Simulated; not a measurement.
Program: an electronic-structure code.

Input file:

```yaml
crystal:
  periodic: [false, false, false]
  atoms:
    - { symbol: Ga, position_ang: [0.035217, 0.297489, -0.160838] }
    - { symbol: Cl, position_ang: [-0.081155, 0.782884, 1.990028] }
    - { symbol: C, position_ang: [1.894326, 0.110485, -0.840348] }
    - { symbol: H, position_ang: [2.074494, -0.988596, -0.868912] }
    - { symbol: H, position_ang: [1.898271, 0.436469, -1.903135] }
    - { symbol: C, position_ang: [2.979182, 0.819737, -0.023861] }
    - { symbol: H, position_ang: [3.996402, 0.595193, -0.41014] }
    - { symbol: H, position_ang: [2.857524, 1.922174, -0.046662] }
    - { symbol: H, position_ang: [2.951405, 0.519674, 1.043058] }
    - { symbol: C, position_ang: [-1.736225, 0.128308, -1.043183] }
    - { symbol: H, position_ang: [-2.22517, -0.755379, -0.57693] }
    - { symbol: H, position_ang: [-2.336722, 1.002981, -0.712475] }
    - { symbol: C, position_ang: [-1.705687, 0.008645, -2.571919] }
    - { symbol: H, position_ang: [-2.726556, -0.094436, -2.9984] }
    - { symbol: H, position_ang: [-1.246647, 0.898302, -3.051736] }
    - { symbol: H, position_ang: [-1.125395, -0.874783, -2.911685] }
    - { symbol: H, position_ang: [-0.009978, -2.707031, 0.794274] }
    - { symbol: H, position_ang: [-0.027085, -2.157015, 1.333464] }
basis:
  gaussian: { orbitals: def2-SVP }
hamiltonian:
  xc: pbe
neb:
  order_check: false
  images: 2
  f_tol: 0.05
  max_iterations: 8
  climbing: false
  final_atoms:
    - { symbol: Ga, position_ang: [0.11624185, -0.51601601, -0.28877674] }
    - { symbol: Cl, position_ang: [-0.28617607, 1.43494836, 1.82917951] }
    - { symbol: C, position_ang: [1.87446933, 0.09240064, -0.99500533] }
    - { symbol: H, position_ang: [2.16767334, -0.64498232, -1.77675999] }
    - { symbol: H, position_ang: [1.69511702, 1.043221, -1.54310132] }
    - { symbol: C, position_ang: [2.98234767, 0.25347323, 0.05166894] }
    - { symbol: H, position_ang: [3.93773484, 0.59648164, -0.40065799] }
    - { symbol: H, position_ang: [2.70293168, 0.99393607, 0.82922028] }
    - { symbol: H, position_ang: [3.19456402, -0.70094253, 0.57718919] }
    - { symbol: C, position_ang: [-1.65111191, -0.60636063, -1.20039511] }
    - { symbol: H, position_ang: [-1.88701382, -1.68938205, -1.30777868] }
    - { symbol: H, position_ang: [-2.40022555, -0.21675686, -0.47742561] }
    - { symbol: C, position_ang: [-1.75094027, 0.1163806, -2.54920273] }
    - { symbol: H, position_ang: [-2.76107263, 0.01577518, -3.00205661] }
    - { symbol: H, position_ang: [-1.54841848, 1.20370937, -2.45300475] }
    - { symbol: H, position_ang: [-1.02538616, -0.28034521, -3.29029743] }
    - { symbol: H, position_ang: [0.17124123, -1.24243851, 1.18912639] }
    - { symbol: H, position_ang: [-0.06577508, 0.09199901, 1.84867796] }
  initial_path:
    images:
      - { positions_ang: [[0.035217, 0.297489, -0.160838], [-0.081155, 0.782884, 1.990028], [1.894326, 0.110485, -0.840348], [2.074494, -0.988596, -0.868912], [1.898271, 0.436469, -1.903135], [2.979182, 0.819737, -0.023861], [3.996402, 0.595193, -0.41014], [2.857524, 1.922174, -0.046662], [2.951405, 0.519674, 1.043058], [-1.736225, 0.128308, -1.043183], [-2.22517, -0.755379, -0.57693], [-2.336722, 1.002981, -0.712475], [-1.705687, 0.008645, -2.571919], [-2.726556, -0.094436, -2.9984], [-1.246647, 0.898302, -3.051736], [-1.125395, -0.874783, -2.911685], [-0.009978, -2.707031, 0.794274], [-0.027085, -2.157015, 1.333464]] }
      - { positions_ang: [[0.01111218, 0.09911215, -0.05387734], [-0.02993893, 0.26026529, 2.38974306], [1.77481134, 0.03629871, -0.93888381], [2.05430673, -1.02762514, -1.0618453], [1.68619421, 0.48392785, -1.94473782], [2.83856673, 0.76333487, -0.12528512], [3.79320231, 0.2793501, -0.21932512], [2.95084829, 1.77877146, -0.45597689], [2.57435478, 0.78335267, 0.91453293], [-1.72163658, 0.04369051, -1.00948797], [-2.25861122, -0.87102514, -0.70199151], [-2.32442982, 0.92189416, -0.69595967], [-1.52599157, 0.05045793, -2.51420733], [-2.47711025, -0.16984172, -3.03043715], [-1.17276949, 1.03575164, -2.8560937], [-0.78629967, -0.71276693, -2.79918951], [0.04691636, -2.08450751, 0.6572519], [0.03267561, -1.72533991, 1.48637036]] }
      - { positions_ang: [[0.03812047, -0.17205618, -0.09652358], [-0.09827928, 0.47762007, 2.3361269], [1.76819245, 0.03027059, -0.99043626], [2.08536651, -0.91308724, -1.3644613], [1.61847622, 0.68617851, -1.8247266], [2.83962195, 0.57458028, -0.10010848], [3.77364659, 0.27977965, -0.21616445], [2.89931752, 1.46935882, -0.16401613], [2.65540778, 0.37648049, 0.75924333], [-1.69326554, -0.20119904, -1.06189201], [-2.1458925, -1.18235949, -0.94560773], [-2.34559768, 0.51531488, -0.61760987], [-1.54107599, 0.0863698, -2.50663524], [-2.4886158, -0.13310466, -3.03165602], [-1.27335998, 1.1375541, -2.65651662], [-0.75296339, -0.514621, -2.92539366], [0.10732277, -1.59631001, 0.78886937], [0.01977891, -0.97566857, 1.65810835]] }
      - { positions_ang: [[0.11624185, -0.51601601, -0.28877674], [-0.28617607, 1.43494836, 1.82917951], [1.87446933, 0.09240064, -0.99500533], [2.16767334, -0.64498232, -1.77675999], [1.69511702, 1.043221, -1.54310132], [2.98234767, 0.25347323, 0.05166894], [3.93773484, 0.59648164, -0.40065799], [2.70293168, 0.99393607, 0.82922028], [3.19456402, -0.70094253, 0.57718919], [-1.65111191, -0.60636063, -1.20039511], [-1.88701382, -1.68938205, -1.30777868], [-2.40022555, -0.21675686, -0.47742561], [-1.75094027, 0.1163806, -2.54920273], [-2.76107263, 0.01577518, -3.00205661], [-1.54841848, 1.20370937, -2.45300475], [-1.02538616, -0.28034521, -3.29029743], [0.17124123, -1.24243851, 1.18912639], [-0.06577508, 0.09199901, 1.84867796]] }
  spring: -5.0
```

Command:

```bash
$ dft run input.yaml --threads 4 --pin off --max-ram 5120MiB --backend cpu --events-out ev --progress --plain --runs-dir out
```

Problem. What does the program answer?

Solution. The input was rejected before any iteration.

```
Error: invalid value for `neb.spring`: must be finite and > 0; got -5 eV/Å²
```

Timing: the PBE/def2-SVP path search behind this (18 atoms in its input) lasted 0.02 s of wall time on 4 threads of AMD EPYC 9R45 (Zen 5). The host was shared, so the time is rough. The program was a development build.
